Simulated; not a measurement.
Basis-set extrapolation for C3H9ClOSi (`CC(C)O[SiH2]Cl`) (PBE0-D4/def2-TZVP geometry, frozen core, the Gaussian-basis code of the program). Multiplicity 1, RHF reference.

|  | def2-TZVPP | def2-QZVPP |
| --- | --- | --- |
| HF | -942.345785 | -942.377264 |
| MP2 correlation | -1.072620 | -1.154236 |
| CCSD(T) correlation | -1.181297 | not run |

Energies in hartree. Use E(X) = E(∞) + A·exp(−7.88·√X) for Hartree–Fock and E(X) = E(∞) + B·X^(−2.97) for correlation, with X = 3 and 4, and add CCSD(T) minus MP2 of the smaller set to the MP2 limit.

Task: What is the CCSD(T) energy at the basis-set limit?

Result: HF limit: -942.377264 + (-0.031479) × 0.13774 = -942.38160. MP2 limit: -1.154236 + (-0.081616) × 0.74074 = -1.21469. Higher-order term: -1.181297 − (-1.072620) = -0.10868. Total: -943.70497 hartree, 4.84 eV below CCSD(T)/def2-TZVPP.

Wall-clock times of runs on this molecule (15 atoms): PBE0-D4/def2-TZVPP single point, 3.3 s; PBE0-D4/def2-TZVP relaxation, 64 s. They ran on one NVIDIA H100 GPU, with 2 threads of AMD EPYC 7R13. The hosts and some GPUs were shared, and the program was a development build.
